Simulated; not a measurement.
Z-matrix (Å, degrees):
```
C
C 1 1.531
H 1 1.095 2 110.5
H 1 1.092 2 112.3 3 120.6
H 1 1.096 2 111.6 3 -118.6
C 2 1.525 1 111.0 3 53.3
Si 2 1.919 1 106.5 3 173.6
H 2 1.096 1 109.0 3 -67.3
H 6 1.093 2 112.1 1 -178.2
H 6 1.095 2 111.0 1 -57.9
H 6 1.095 2 111.2 1 61.6
S 7 2.135 2 100.8 1 85.2
H 12 1.348 7 100.8 2 3.0
```

Charge 0, multiplicity 1.

List the PBE/def2-TZVPP orbital energies in eV. (An estimate is asked.)

The calculation gave: Occupied: -2395.92, -1780.06, -269.04, -269.02, -268.86, -208.88, -155.02, -154.88, -154.87, -137.64, -94.52, -94.37, -94.24, -19.71, -18.20, -17.09, -14.45, -12.10, -11.16, -10.80, -10.12, -9.52, -9.16, -8.47, -8.33, -7.00, -6.86, -5.38. Lowest empty: -2.89, -0.76, -0.21, 0.49, 1.25, 1.52, 1.88, 2.22.
